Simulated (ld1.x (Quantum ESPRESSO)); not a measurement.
## Pseudopotential generation for Sr: ultrasoft, PBE, non-relativistic.

strontium (Sr), ultrasoft, made with ld1.x (Quantum ESPRESSO) 7.5 (PBE, non-relativistic). Core [Kr], reference 4d0 5s0.5 5p0 (charge +1.5). Waves: 5s (bound): rcut 1.90, rcutus 2.50 bohr; 5s channel at 0.75 Ry: rcut 1.90, rcutus 2.50 bohr; 5p (bound, empty): rcut 2.75, rcutus 3.10 bohr; 5p channel at 1.65 Ry: rcut 2.75, rcutus 3.10 bohr; 4d (bound, empty): rcut 2.05, rcutus 2.50 bohr; 4d channel at 0.4 Ry: rcut 2.05, rcutus 2.50 bohr. Local part: all-electron potential smoothed inside 1.95 bohr (lloc = -1). Core correction: none. Augmentation charge: built from norm-conserving waves at rcut, not smoothed further.

**Question.** Does this generation succeed?

**Answer.** No. ld1.x (Quantum ESPRESSO) 7.5 stopped with "run_pseudo: Errors in PS-KS equation": the pseudo-atom solver did not find the valence states with the expected number of nodes, which is the usual sign of a ghost state. Before that it printed "Warning: n=1, l=0 expected 0 nodes, found 1".

Run time: the calculation behind this lasted 0.32 s of wall time on one thread (processor not recorded).
